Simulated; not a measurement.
# What each rung costs, and what it gives

Saddle point of C2H8GaN, singlet (C₂H₈GaN ([CH3][NH][GaH][CH3]) → CH₄GaN ([CH3][N][GaH]) + CH₄; bonds formed: C2–H5; bonds broken: Ga1–C2, N3–H5), PBE0-D4/def2-TZVP structure:

```xyz
12
angstrom
Ga 0.6169 -0.2581 1.1332
C 1.0522 1.6275 -0.0317
N -0.4983 -0.5586 -0.1867
C -1.4367 -1.5702 -0.5755
H 0.1796 0.6918 -0.3972
H 1.4748 -0.3169 2.4211
H 2.1304 1.4629 -0.1122
H 0.8432 2.3153 0.7928
H 0.7670 2.1649 -0.9436
H -1.1855 -1.9806 -1.5631
H -2.4519 -1.1579 -0.6540
H -1.4918 -2.4201 0.1168
```

Barriers are electronic and count from the start structure reached by relaxing down the imaginary mode.

Program: an electronic-structure code. Basis: as named in each row. Cores are frozen in the correlated methods. Filled d shells of the heavier atoms are correlated. The def2 sets are not built for correlating such inner shells, so the correlated values are less sure here. B3LYP uses VWN-RPA correlation. Extrapolation: Hartree–Fock as exp(−7.88 √X), correlation as X^−2.97.

Times are rough, for one single point on 8 threads of a shared host (AMD EPYC 9R45).

The estimate by CCSD(T) at an estimated basis limit (MP2 extrapolated from triple and quadruple zeta, plus CCSD(T) − MP2 in triple zeta) is 321.9 kJ/mol.

| method | basis | time (s) | barrier (kJ/mol) | method less estimate |
| --- | --- | --- | --- | --- |
| HF | STO-3G | under 1 | 477.7 | 155.8 |
| SPW92 | def2-SVP | under 1 | 264.1 | -57.8 |
| PBE-D4 | STO-3G | under 1 | 276.2 | -45.7 |
| PBE-D4 | def2-SVP | under 1 | 276.0 | -45.8 |
| B3LYP-D4 | 6-31G | under 1 | 333.0 | 11.2 |
| PBE0-D4 | def2-SVP | under 1 | 310.8 | -11.0 |
| SPW92 | def2-TZVPP | under 1 | 267.0 | -54.9 |
| PBE-D4 | def2-TZVPP | under 1 | 278.5 | -43.3 |
| BLYP-D4 | def2-TZVPP | under 1 | 287.3 | -34.6 |
| B3LYP-D4 | def2-TZVPP | under 1 | 313.1 | -8.8 |
| BHLYP-D4 | def2-TZVPP | under 1 | 349.3 | 27.5 |
| PBE0-D4 | def2-TZVPP | under 1 | 310.4 | -11.5 |
| CAM-B3LYP-D4 | def2-TZVPP | under 1 | 329.8 | 7.9 |
| wB97M-V | def2-SVP | under 1 | 327.1 | 5.2 |
| r2SCAN-D4 | def2-TZVPP | under 1 | 299.0 | -22.9 |
| r2SCAN0-D4 | def2-TZVPP | 1 | 322.3 | 0.4 |
| B2PLYP | def2-TZVPP | 1 | 313.5 | -8.4 |
| PBE-QIDH | def2-TZVPP | 1 | 323.7 | 1.9 |
| wB97X-V | def2-TZVPP | 2 | 334.6 | 12.8 |
| RPA on PBE | def2-TZVPP | 2 | 315.4 | -6.5 |
| CCSD(T) | def2-SVP | 2 | 328.5 | 6.6 |
| B97M-V | def2-TZVPP | 2 | 311.7 | -10.1 |
| wB97M-V | def2-TZVPP | 2 | 327.2 | 5.4 |
| MP2 | def2-QZVPP | 6 | 309.7 | -12.1 |
| CCSD(T) | def2-TZVPP | 28 | 320.4 | -1.4 |

All methods are single points on the PBE0-D4 structures.

No T1 diagnostic of these runs exceeds 0.022. The restricted Hartree–Fock reference is unstable towards an unrestricted one at one or more of these structures.

Labels in which every atom is bracketed show which atoms are joined, not bond orders.
